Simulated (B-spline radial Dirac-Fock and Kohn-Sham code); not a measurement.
X-ray scattering factor of Bh⁷⁸⁺

System: Bh⁷⁸⁺, 1s2 2s2 2p6 3s2 3p6 3d10 4s1 (predicted ground configuration).

Calculated with a B-spline atomic structure program, using Dirac-Fock densities. f₀ is the Fourier transform of the spherical electron density, S the Waller-Hartree incoherent function, and s = sin θ/λ. The electron scattering factor follows from the Mott-Bethe formula f_e = 0.023934 Å⁻¹·(Z − f₀)/s².

```
s (Å⁻¹)      f₀       S  f_e (Å)
      0  29.000   0.000        –
   0.05  28.994   0.007  746.802
    0.1  28.974   0.026  186.747
   0.15  28.942   0.059   83.033
    0.2  28.898   0.104   46.733
   0.25  28.840   0.162   29.931
    0.3  28.771   0.232   20.804
   0.35  28.688   0.314   15.300
    0.4  28.594   0.407   11.729
   0.45  28.488   0.512    9.280
    0.5  28.370   0.627    7.528
    0.6  28.100   0.887    5.246
    0.7  27.786   1.184    3.869
    0.8  27.431   1.512    2.976
    0.9  27.037   1.868    2.363
      1  26.608   2.246    1.924
    1.1  26.147   2.643    1.599
    1.2  25.657   3.055    1.352
    1.4  24.603   3.910    1.006
    1.6  23.474   4.791    0.781
    1.8  22.294   5.683    0.626
      2  21.089   6.574    0.514
    2.5  18.097   8.756    0.340
      3  15.321  10.792    0.244
    3.5  12.903  12.621    0.184
      4  10.895  14.235    0.144
      5   8.055  16.947    0.095
      6   6.429  19.133    0.067
```

f₀ starts at the number of electrons, 29, and has fallen to half at s ≈ 3.17 Å⁻¹. The sum of ⟨r²⟩ over the electrons is 0.3482 bohr². For an ion f_e diverges as s goes to zero, because of the net charge.
